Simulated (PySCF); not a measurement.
## Levels of Fm⁸¹⁺ from EOM-EA-GCCSD

Reference: closed-shell Fm⁸²⁺, [Ar]; one electron is added. Calculated with PySCF 2.14, two-component X2C-1e with screened spin-orbit coupling, an even-tempered Gaussian basis (17 s from 12 bohr⁻², ratio 2.6; 15 p from 16 bohr⁻², ratio 2.6; 5 d from 16 bohr⁻², ratio 2.8; 3 f from 240 bohr⁻², ratio 2.8); frozen [Ne]; the 60 highest virtual spinors dropped; of the others 54 kept and the rest restored at second order. No Breit or QED terms. Binding energies in eV.

```tsv
level	Koopmans	second order	EOM-CCSD
3d3/2	11273.4	11274.9	11274.7
3d5/2	10967.8	10968.8	10968.6
```

For comparison, the ionisation energy of Fm⁸¹⁺ is 11280 ± 160 eV (theoretical estimate listed by NIST; NIST Atomic Spectra Database, ionization energies).

Only part of the computed levels is shown.
